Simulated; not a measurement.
Species: Db3+. Configuration: [Rn] 5f14 6d2. All-electron calculation, scalar-relativistic Kohn-Sham, RPBE, spin-unpolarised, spherical densities, finite nucleus; Fermi nuclear charge, rms radius 5.96 fm (estimated from 0.836 A^(1/3) + 0.57 fm). Program: a radial shooting solver on a logarithmic mesh with Libxc functionals.

Local quantities along the radius. ELF = 1/(1 + alpha^2) is the electron localisation function; alpha = (tau - tau_W)/tau_unif compares the Pauli kinetic energy density with that of the uniform gas; 4 pi r^2 rho is in e/bohr; -r V(r) is the screened charge that the Kohn-Sham potential presents (atomic units); r v_xc is r times the local exchange-correlation potential (hartree bohr). tau is taken from the large components.

r (bohr)     ELF    alpha  4 pi r^2 rho  -r V(r)    r v_xc
0.0006468  1.000  0.01445         28.03    104.5   -0.1722
0.000753   1.000  0.01575         33.46    104.5   -0.1805
0.0008766  1.000  0.01730         39.76    104.3   -0.1906
0.00102    1.000  0.01918         47.01    104.2   -0.2026
0.001188   1.000  0.02147         55.26    104.1   -0.2165
0.001383   0.999  0.02430         64.54    103.9   -0.2324
0.00161    0.999  0.02786         74.83    103.7   -0.2503
0.001874   0.999  0.03239         86.02    103.5   -0.2699
0.002182   0.999  0.03829         97.93    103.2   -0.2913
0.00254    0.998  0.04610         110.2    103.0   -0.3140
0.002957   0.997  0.05668         122.5    102.6   -0.3380
0.003443   0.995  0.07133         134.2    102.2   -0.3626
0.004008   0.992  0.09214         144.5    101.8   -0.3875
0.004666   0.985   0.1225         152.7    101.3   -0.4118
0.005432   0.973   0.1678         158.1    100.7   -0.4347
0.006323   0.947   0.2370         160.0    100.1   -0.4553
0.007361   0.894   0.3437         158.2    99.33   -0.4727
0.00857    0.796   0.5065         153.3    98.48   -0.4863
0.009977   0.645   0.7417         146.6    97.53   -0.4961
0.01161    0.482    1.037         140.1    96.46   -0.5032
0.01352    0.369    1.308         136.7    95.25   -0.5121
0.01574    0.335    1.409         139.2    93.90   -0.5338
0.01832    0.382    1.272         149.3    92.40   -0.5809
0.02133    0.497    1.006         166.6    90.75   -0.6515
0.02483    0.630   0.7661         187.6    88.90   -0.7301
0.02891    0.723   0.6195         206.0    86.85   -0.8017
0.03366    0.751   0.5757         215.1    84.58   -0.8562
0.03918    0.708   0.6428         210.7    82.09   -0.8870
0.04562    0.581   0.8492         195.0    79.37   -0.8925
0.0531     0.421    1.174         177.5    76.40   -0.8838
0.06133    0.349    1.367         170.3    73.38   -0.8962
0.0714     0.411    1.197         179.0    70.00   -0.9785
0.08312    0.568   0.8722         198.7    66.43    -1.106
0.09676    0.683   0.6813         212.1    62.63    -1.210
0.1126     0.681   0.6841         203.7    58.64    -1.252
0.1311     0.541   0.9212         175.1    54.48    -1.223
0.1527     0.359    1.336         147.2    50.19    -1.167
0.1777     0.355    1.348         140.8    45.88    -1.213
0.2069     0.537   0.9288         153.9    41.60    -1.380
0.2409     0.688   0.6741         161.7    37.35    -1.510
0.2804     0.695   0.6629         143.7    33.22    -1.526
0.3264     0.545   0.9145         106.3    29.28    -1.418
0.38       0.326    1.439         73.77    25.52    -1.258
0.4424     0.323    1.449         61.06    22.04    -1.249
0.515      0.531   0.9400         61.48    18.83    -1.401
0.5996     0.643   0.7446         60.35    15.80    -1.491
0.698      0.607   0.8041         51.87    13.05    -1.486
0.8126     0.517   0.9674         40.03    10.69    -1.420
0.946      0.462    1.079         29.73    8.760    -1.351
1.101      0.478    1.046         22.04    7.252    -1.304
1.282      0.518   0.9650         15.93    6.105    -1.254
1.493      0.516   0.9685         10.68    5.253    -1.167
1.738      0.435    1.140         6.449    4.628    -1.034
2.023      0.285    1.583         3.487    4.168   -0.8653
2.355      0.142    2.458         1.718    3.841   -0.6968
2.741      0.061    3.936        0.7905    3.634   -0.5719
3.192      0.025    6.191        0.3419    3.542   -0.5174
3.715      0.010    9.968        0.1337    3.551   -0.5434
4.325      0.003    18.20       0.04325    3.441   -0.4388
5.035      0.001    40.62       0.01065    3.289   -0.2883
5.862      0.000    115.0      0.001880    3.170   -0.1701
6.824      0.000    425.1     0.0002252    3.088  -0.08818

On this mesh the ELF has minima near r = 0.016, 0.061, 0.18, 0.44, 0.95 bohr, which separate the shells, and maxima near 0.034 (0.75), 0.097 (0.68), 0.28 (0.69), 0.60 (0.64), 1.3 (0.52).

Self-consistent cycle (total energy in hartree, residual of the potential): 1: -39411.81048, 3e+01; 2: -39444.29008, 2e+01; 3: -39448.40169, 2e+00; 4: -39447.20136, 1e+00; 5: -39447.47884, 3e-01; 6: -39447.50948, 5e-02; 7: -39447.51148, 2e-02; 8: -39447.51159, 3e-03; 9: -39447.51160, 3e-04; 10: -39447.51161, 1e-04; 11: -39447.51161, 1e-05; 12: -39447.51161, 4e-07; 13: -39447.51161, 1e-07; 14: -39447.51161, 2e-08.

Run time: the run behind this took 0.2 s (wall time) on one thread (processor not recorded).
